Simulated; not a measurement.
Reaction (substitution at a C–C bond): `C#CC` + `BN[SiH2][SiH3]` → `BN(C)[SiH2][SiH3]` + `C#C`

Isolated molecules relaxed with PBE0-D4/def2-TZVP; ΔE leaves out vibrations. CCSD(T)/CBS adds triple-zeta CCSD(T) − MP2 to the extrapolated MP2 energy (def2 sets, frozen cores). This one scheme is used for every species. Functionals use def2-TZVPP. Each species was taken in one conformer, which may not be the lowest.

```csv
level,ΔE (kJ/mol)
BLYP,64.8
MP2/def2-QZVPP,52.4
```

What does CCSD(T)/CBS give? (An estimate is asked.)

Computed: +50.0 kJ/mol. The listed levels differ from it by 14.8, 2.4 kJ/mol.

What do rigid-rotor, harmonic-oscillator terms from PBE0-D4/def2-TZVP frequencies (298.15 K, 1 bar) make of the CCSD(T)/CBS value? (An estimate is asked.)

The program gave: ΔZPE = -1.2 kJ/mol, ΔH = +49.0 kJ/mol, ΔS = -26 J/(mol·K), ΔG = +56.6 kJ/mol. Modes under 50 cm⁻¹ make the entropy rough.

Largest T1 diagnostic among the species: 0.013.

The D4 term adds −8.9 kJ/mol with B3LYP and −4.9 kJ/mol with PBE0; it sums over pairs of atoms, weighted by their polarisabilities, and B3LYP, whose exchange is more repulsive, gets the larger term. Leaving LDA and LC-ωPBE aside and taking each functional with its dispersion term where it has one, the values, not all of them listed here, spread over 8.3 kJ/mol, from revPBE-D4 to B97M-V. LDA lies −7.3 kJ/mol from PBE without D4. In def2-TZVPP, CCSD(T) changes the Hartree–Fock value by −17.5 kJ/mol (the triples alone add −2.8 kJ/mol) and MP2 changes it by −14.7 kJ/mol.

B3LYP here is the variant with VWN-RPA as its local correlation; programs differ in this.

CCSD(T)/CBS has its own doubt, a few kJ/mol and more with outer-core shells, so smaller differences from it don't rank the levels.

Wall times of runs on species here (4 to 15 atoms): revPBE-D4/def2-TZVPP single point (4 runs), 0.3 to 3.2 s each on 2 to 4 threads; LC-wPBE/def2-TZVPP single point (3 runs), 0.75 to 4 s each on 4 threads; PBE0-D4/def2-TZVP relaxation (4 runs), 2.4 to 34 s each on 2 to 4 threads; PBE0-D4/def2-TZVP vibrational analysis (4 runs), 6 s to 4.5 min each on 2 to 4 threads. They ran on Arm Neoverse V1 or Arm Neoverse V2 (where recorded). Some hosts were shared with other jobs. The program was a development build.
